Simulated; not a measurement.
Reactions of C2H10B2Si (`CCBB[SiH3]`).

Isolated molecules relaxed with PBE0-D4/def2-TZVP; ΔE leaves out vibrations. CCSD(T)/CBS is the MP2 limit (def2-TZVPP, def2-QZVPP) plus CCSD(T) − MP2 in def2-TZVPP, frozen cores. This one scheme is used for every species. Functionals use def2-TZVPP. B3LYP here is the variant with VWN-RPA as its local correlation; programs differ in this. For Ga, Ge, Sc, Se outer-core shells are correlated without core-valence functions, which leaves a few kJ/mol of doubt a bond. Scalar relativity is left out up to krypton. One conformer a species, not always the lowest.

```json
{"reaction": "`CCBB[SiH3]` + `FC([SiH3])O[SiH3]` → `CCBO[SiH3]` + `FC([SiH3])B[SiH3]`", "B2PLYP (kJ/mol)": "-213", "MP2/CBS(def2) (kJ/mol)": "-227", "ωB97X-V (kJ/mol)": "-206", "B3LYP-D4 (kJ/mol)": "-209"}
{"reaction": "`CCBB[SiH3]` + `FC[SiH2][SiH3]` → `FC([SiH3])[SiH2][SiH3]` + `BBCC`", "B2PLYP (kJ/mol)": "10", "MP2/CBS(def2) (kJ/mol)": "3", "ωB97X-V (kJ/mol)": "7", "B3LYP-D4 (kJ/mol)": "7"}
{"reaction": "`CCBB[SiH3]` + `F[SiH2][SeH]` → `CCB[SeH]` + `F[SiH2]B[SiH3]`", "B2PLYP (kJ/mol)": "-2", "MP2/CBS(def2) (kJ/mol)": "-2", "ωB97X-V (kJ/mol)": "-1", "B3LYP-D4 (kJ/mol)": "0"}
{"reaction": "`CCBB[SiH3]` + `B[SiH2]N` → `B[SiH2]N[SiH3]` + `BBCC`", "B2PLYP (kJ/mol)": "-60", "MP2/CBS(def2) (kJ/mol)": "-67", "ωB97X-V (kJ/mol)": "-58", "B3LYP-D4 (kJ/mol)": "-58"}
{"reaction": "`CCBB[SiH3]` + `CC(F)S` → `CC(F)S[SiH3]` + `BBCC`", "B2PLYP (kJ/mol)": "-54", "MP2/CBS(def2) (kJ/mol)": "-65", "ωB97X-V (kJ/mol)": "-54", "B3LYP-D4 (kJ/mol)": "-54"}
{"reaction": "`CCBB[SiH3]` + `[OH][GaH2]` → `CC[O][GaH2]` + `BB[SiH3]`", "B2PLYP (kJ/mol)": "84", "MP2/CBS(def2) (kJ/mol)": "93", "ωB97X-V (kJ/mol)": "81", "B3LYP-D4 (kJ/mol)": "79"}
{"reaction": "`CCBB[SiH3]` + `B[SiH](C)S` → `CCBS` + `B[SiH](C)B[SiH3]`", "B2PLYP (kJ/mol)": "-21", "MP2/CBS(def2) (kJ/mol)": "-21", "ωB97X-V (kJ/mol)": "-19", "B3LYP-D4 (kJ/mol)": "-21"}
{"reaction": "`CCBB[SiH3]` + `[NH2][Sc]([OH])[OH]` → `[NH2][Sc]([OH])[O][SiH3]` + `BBCC`", "B2PLYP (kJ/mol)": "-122", "MP2/CBS(def2) (kJ/mol)": "-125", "ωB97X-V (kJ/mol)": "-115", "B3LYP-D4 (kJ/mol)": "-116"}
{"reaction": "`CCBB[SiH3]` + `CCSS` → `CCSSCC` + `BB[SiH3]`", "B2PLYP (kJ/mol)": "28", "MP2/CBS(def2) (kJ/mol)": "21", "ωB97X-V (kJ/mol)": "27", "B3LYP-D4 (kJ/mol)": "25"}
{"reaction": "`CCBB[SiH3]` + `[OH][GeH2][SiH3]` → `[SiH3][O][GeH2][SiH3]` + `BBCC`", "B2PLYP (kJ/mol)": "-111", "MP2/CBS(def2) (kJ/mol)": "-116", "ωB97X-V (kJ/mol)": "-107", "B3LYP-D4 (kJ/mol)": "-108"}
```

Task: Give the CCSD(T)/CBS values in the same order. (Best estimate.)

Result: the program gave: -217, 8, -5, -59, -55, 87, -24, -119, 26, -108 kJ/mol.

Largest T1 diagnostic: 0.016, for `[NH2][Sc]([OH])[OH]`.

Wall-clock times of runs on species here (5 to 16 atoms): PBE0-D4/def2-TZVPP single point (26 runs), 1.6 to 8.5 s each on 2 to 4 threads, plus one NVIDIA H100 GPU for 3 of the runs; wB97X-V/def2-TZVPP single point (26 runs), 2.7 to 22 s each on 2 to 4 threads, plus one NVIDIA H100 GPU for 3 of the runs; PBE0-D4/def2-TZVP relaxation (26 runs), 13 s to 1.8 min each on 2 to 4 threads, plus one NVIDIA H100 GPU for 3 of the runs; PBE0-D4/def2-TZVP vibrational analysis (17 runs), 47 s to 5.8 min each on 2 to 4 threads, plus one NVIDIA H100 GPU for 2 of the runs. They ran on various AMD EPYC, Arm Neoverse and Intel Xeon processors (where recorded). Some hosts and some GPUs were shared with other jobs. The program was a development build.
